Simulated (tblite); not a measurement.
A geometry optimisation, step by step.

Species: C4H3BrSe (charge +1 and doublet state).
Bonds: Br1–C2, C2–C3, C3–C4, C4–C5 (double), C5–Se6, C2–Se6. Hydrogens: H7 on C3; H8 on C4; H9 on C5.
Bond orders are those of one Lewis drawing.

Computed with GFN2-xTB (tblite), gas phase: L-BFGS steps from a force-field or distance-geometry start until the largest atomic force falls under 0.01 eV/Å. 14 of its 40 geometries are shown.

Step 0: E = -456.0151 eV, largest atomic force 2.443 eV/Å
```
atom  x, y, z in Å  |  force x, y, z in eV/Å
Br1     3.228    0.383    0.730   -1.554   0.038  -0.713
C2      1.378    0.355    0.208   -1.524  -0.558  -0.275
C3      0.563   -0.753   -0.309    0.918   2.136  -0.751
C4     -0.855   -0.622   -0.097   -0.376  -2.325  -0.202
C5     -1.354    0.553    0.233    1.127   1.291   0.181
Se6     0.112    1.849    0.283    0.599  -0.626   0.735
H7      0.867   -1.066   -1.335    0.143  -0.866   1.222
H8     -1.553   -1.497   -0.162    0.944   0.651  -0.192
H9     -2.372    0.804    0.423   -0.276   0.258  -0.004
```

Step 3: E = -456.6075 eV, largest atomic force 1.319 eV/Å
```
atom  x, y, z in Å  |  force x, y, z in eV/Å
Br1     3.107    0.387    0.670   -0.225   0.040  -0.385
C2      1.298    0.358    0.205    0.244   0.866   0.132
C3      0.563   -0.651   -0.371   -0.876  -0.954  -0.250
C4     -0.844   -0.656   -0.095    0.126   0.775  -0.212
C5     -1.292    0.576    0.236   -0.633  -0.169   0.188
Se6     0.151    1.814    0.351   -0.134   0.666   0.832
H7      0.893   -1.151   -1.254    0.575  -1.025   0.064
H8     -1.509   -1.492   -0.183    0.119  -0.271  -0.261
H9     -2.352    0.821    0.416    0.803   0.072  -0.110
```

Step 6: E = -457.0216 eV, largest atomic force 1.096 eV/Å
```
atom  x, y, z in Å  |  force x, y, z in eV/Å
Br1     2.985    0.394    0.554    0.607  -0.001  -0.097
C2      1.199    0.434    0.164    0.196  -0.384  -0.993
C3      0.510   -0.651   -0.463    0.856  -0.098   0.445
C4     -0.835   -0.624   -0.142   -0.029  -0.492  -0.603
C5     -1.262    0.604    0.272    0.615   0.643   0.294
Se6     0.141    1.875    0.557   -0.976  -0.422   0.265
H7      0.996   -1.377   -1.123   -0.118   0.127   0.686
H8     -1.446   -1.512   -0.249   -0.212   0.323  -0.228
H9     -2.273    0.864    0.404   -0.939   0.303   0.230
```

Step 9: E = -457.3174 eV, largest atomic force 1.096 eV/Å
```
atom  x, y, z in Å  |  force x, y, z in eV/Å
Br1     3.029    0.399    0.520   -0.245   0.190  -0.281
C2      1.222    0.422    0.071    0.475  -0.449  -0.107
C3      0.547   -0.690   -0.435   -0.373   1.000   0.248
C4     -0.831   -0.611   -0.201    0.362   0.508   0.199
C5     -1.252    0.643    0.304   -0.393  -0.410  -0.247
Se6     0.041    1.873    0.630   -0.064  -0.745  -0.041
H7      1.020   -1.429   -1.047    0.179  -0.442   0.344
H8     -1.459   -1.493   -0.288   -0.087   0.453  -0.211
H9     -2.302    0.892    0.419    0.146  -0.107   0.096
```

Step 12: E = -457.4425 eV, largest atomic force 0.578 eV/Å
```
atom  x, y, z in Å  |  force x, y, z in eV/Å
Br1     3.020    0.421    0.468    0.535   0.188  -0.114
C2      1.251    0.411    0.038   -0.304   0.194   0.212
C3      0.548   -0.659   -0.448    0.142  -0.352  -0.090
C4     -0.822   -0.580   -0.212   -0.129  -0.229  -0.192
C5     -1.276    0.630    0.297   -0.002   0.119  -0.008
Se6     0.017    1.817    0.678    0.361   0.061   0.034
H7      1.038   -1.490   -0.948   -0.160   0.059   0.310
H8     -1.460   -1.442   -0.331   -0.138   0.107  -0.237
H9     -2.304    0.898    0.434   -0.305  -0.147   0.085
```

Step 15: E = -457.5091 eV, largest atomic force 0.499 eV/Å
```
atom  x, y, z in Å  |  force x, y, z in eV/Å
Br1     3.071    0.467    0.400   -0.154   0.134  -0.218
C2      1.254    0.418    0.035    0.048  -0.280   0.201
C3      0.555   -0.667   -0.449   -0.014   0.205   0.455
C4     -0.823   -0.565   -0.248   -0.119   0.017  -0.022
C5     -1.295    0.632    0.291    0.203   0.105   0.026
Se6     0.033    1.781    0.728    0.038   0.163  -0.046
H7      1.042   -1.547   -0.830   -0.008  -0.038  -0.092
H8     -1.486   -1.393   -0.407   -0.154  -0.141  -0.269
H9     -2.337    0.880    0.456    0.161  -0.166  -0.036
```

Step 18: E = -457.5574 eV, largest atomic force 0.363 eV/Å
```
atom  x, y, z in Å  |  force x, y, z in eV/Å
Br1     3.095    0.517    0.332   -0.207   0.027  -0.147
C2      1.260    0.395    0.081    0.110  -0.051   0.127
C3      0.553   -0.675   -0.396   -0.160  -0.322   0.047
C4     -0.842   -0.560   -0.267    0.177   0.054   0.182
C5     -1.283    0.644    0.288   -0.052  -0.113   0.020
Se6     0.058    1.786    0.739   -0.301  -0.018  -0.044
H7      1.031   -1.567   -0.774   -0.016   0.070  -0.037
H8     -1.523   -1.376   -0.491    0.174   0.252  -0.105
H9     -2.336    0.842    0.465    0.275   0.101  -0.044
```

Step 21: E = -457.5846 eV, largest atomic force 0.247 eV/Å
```
atom  x, y, z in Å  |  force x, y, z in eV/Å
Br1     3.084    0.551    0.267    0.050   0.001  -0.051
C2      1.260    0.373    0.116   -0.164   0.058   0.051
C3      0.548   -0.701   -0.356    0.164  -0.010   0.025
C4     -0.837   -0.557   -0.263    0.046  -0.146   0.047
C5     -1.273    0.641    0.291   -0.040  -0.043   0.050
Se6     0.043    1.787    0.751    0.067  -0.055  -0.016
H7      1.028   -1.586   -0.737    0.016  -0.047  -0.057
H8     -1.524   -1.337   -0.559    0.040   0.072  -0.032
H9     -2.314    0.837    0.466   -0.178   0.171  -0.017
```

Step 24: E = -457.5913 eV, largest atomic force 0.094 eV/Å
```
atom  x, y, z in Å  |  force x, y, z in eV/Å
Br1     3.083    0.563    0.238    0.012   0.015  -0.019
C2      1.252    0.372    0.131    0.082  -0.015  -0.007
C3      0.556   -0.711   -0.343   -0.049   0.027   0.035
C4     -0.830   -0.564   -0.256   -0.045   0.023   0.033
C5     -1.277    0.634    0.297   -0.032  -0.012   0.039
Se6     0.042    1.779    0.757    0.015  -0.006   0.032
H7      1.030   -1.599   -0.727    0.040   0.007  -0.029
H8     -1.522   -1.320   -0.586   -0.019  -0.089  -0.024
H9     -2.320    0.852    0.463   -0.004   0.052  -0.061
```

Step 27: E = -457.5932 eV, largest atomic force 0.077 eV/Å
```
atom  x, y, z in Å  |  force x, y, z in eV/Å
Br1     3.085    0.564    0.236    0.019   0.012  -0.022
C2      1.256    0.370    0.132   -0.025  -0.023   0.003
C3      0.555   -0.712   -0.337   -0.018  -0.024  -0.034
C4     -0.834   -0.567   -0.249   -0.011  -0.008  -0.002
C5     -1.281    0.632    0.303    0.017   0.003  -0.013
Se6     0.042    1.778    0.758   -0.009  -0.032   0.039
H7      1.034   -1.594   -0.736   -0.026   0.062   0.037
H8     -1.521   -1.328   -0.587    0.030   0.001   0.029
H9     -2.324    0.864    0.454    0.024   0.009  -0.038
```

Step 30: E = -457.5943 eV, largest atomic force 0.047 eV/Å
```
atom  x, y, z in Å  |  force x, y, z in eV/Å
Br1     3.086    0.568    0.224   -0.017  -0.004  -0.019
C2      1.255    0.367    0.134   -0.002   0.018   0.020
C3      0.551   -0.713   -0.337    0.035   0.013   0.028
C4     -0.836   -0.569   -0.247    0.027  -0.003  -0.026
C5     -1.281    0.631    0.306    0.006   0.012  -0.028
Se6     0.043    1.771    0.770    0.006  -0.018   0.026
H7      1.035   -1.592   -0.729   -0.019  -0.009  -0.018
H8     -1.517   -1.331   -0.590   -0.022  -0.004   0.032
H9     -2.322    0.873    0.444   -0.015  -0.005  -0.014
```

Step 33: E = -457.5950 eV, largest atomic force 0.049 eV/Å
```
atom  x, y, z in Å  |  force x, y, z in eV/Å
Br1     3.084    0.572    0.213    0.015   0.004  -0.004
C2      1.253    0.367    0.140    0.030   0.000   0.009
C3      0.553   -0.713   -0.334   -0.023  -0.004   0.013
C4     -0.835   -0.569   -0.249   -0.004   0.027   0.012
C5     -1.280    0.632    0.302   -0.020  -0.005  -0.016
Se6     0.044    1.764    0.784   -0.017   0.017   0.014
H7      1.033   -1.592   -0.727    0.020  -0.032  -0.032
H8     -1.517   -1.333   -0.587   -0.007   0.009   0.016
H9     -2.322    0.877    0.434    0.006  -0.014  -0.012
```

Step 36: E = -457.5953 eV, largest atomic force 0.020 eV/Å
```
atom  x, y, z in Å  |  force x, y, z in eV/Å
Br1     3.086    0.572    0.210    0.004   0.004   0.000
C2      1.255    0.367    0.142   -0.009  -0.016   0.003
C3      0.553   -0.713   -0.331    0.007  -0.001  -0.019
C4     -0.835   -0.569   -0.248    0.000  -0.006   0.012
C5     -1.280    0.633    0.299    0.004   0.012   0.006
Se6     0.042    1.764    0.788    0.001   0.002   0.000
H7      1.033   -1.591   -0.733    0.001   0.002   0.003
H8     -1.518   -1.334   -0.582    0.002   0.012   0.004
H9     -2.322    0.878    0.428   -0.011  -0.008  -0.009
```

Step 39: E = -457.5953 eV, largest atomic force 0.007 eV/Å
```
atom  x, y, z in Å  |  force x, y, z in eV/Å
Br1     3.086    0.573    0.210   -0.006   0.001   0.001
C2      1.255    0.365    0.143    0.003   0.002  -0.002
C3      0.553   -0.713   -0.332    0.001   0.000   0.002
C4     -0.834   -0.569   -0.247    0.003   0.001  -0.003
C5     -1.280    0.633    0.299    0.002  -0.001   0.007
Se6     0.042    1.764    0.789    0.004  -0.001  -0.001
H7      1.033   -1.591   -0.734   -0.001   0.000   0.000
H8     -1.518   -1.333   -0.580   -0.005   0.001   0.000
H9     -2.324    0.877    0.426   -0.001  -0.002  -0.005
```

**Question.** Summarise the path.

**Answer.** The energy falls by 36.44 kcal/mol from step 0 to step 39; nine tenths of that is first reached at step 12. It falls at every step. The largest force goes from 2.443 to 0.007 eV/Å. Among the bonds C5–Se6 changes most, from 1.957 to 1.808 Å; the atoms move by 0.413 Å rms after alignment.

The cost below is that of the whole relaxation. The run took 0.58 s on an Intel Xeon at 2.70 GHz with one thread, shared host with 64 logical CPUs at a one-minute load of 5.7.
